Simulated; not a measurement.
CH9GeNSi can be A, `N[SiH2][CH2][GeH3]`, or B, `N[CH2][GeH2][SiH3]`.

Computed with an electronic-structure code on PBE0-D4/def2-TZVP structures; ΔE is electronic, products minus reactants. CBS: MP2 limit from def2 TZ/QZ plus the TZ coupled-cluster correction, frozen cores. Functionals use def2-TZVPP. B3LYP here is the variant with VWN-RPA as its local correlation; programs differ in this. For Ge outer-core shells are correlated without core-valence functions, which leaves a few kJ/mol of doubt a bond. Scalar relativity is left out up to krypton. Each species was taken in one conformer, which may not be the lowest.

Question: Which isomer does CCSD(T)/CBS put lower? Give the gap. (Best estimate.)

Answer: the program gave: A, by 30.2 kcal/mol.

Question: Give E(B) − E(A) in kcal/mol with ωB97M-V, B3LYP, PBE0-D4, HF/def2-TZVPP, r2SCAN-D4, CCSD(T)/def2-TZVPP, B3LYP-D4. (Estimate.)

Answer: the program gave: ωB97M-V 30.4, B3LYP 28.0, PBE0-D4 27.2, HF/def2-TZVPP 31.5, r2SCAN-D4 29.3, CCSD(T)/def2-TZVPP 29.4, B3LYP-D4 28.4. None reverses the order clearly.

Largest T1 diagnostic: 0.011.

From PBE to PBE0 (25 % exact exchange), in def2-TZVPP and without D4, E(B) − E(A) moves by +1.9 kcal/mol.

Wall-clock times of runs on species here (13 atoms): PBE0-D4/def2-TZVPP single point (2 runs), 3.4 s each; CCSD(T)/def2-TZVPP single point (2 runs), 3.9 to 4.1 min each. They ran on 4 threads of Arm Neoverse V2. The hosts were shared, so the times are rough. The program was a development build.
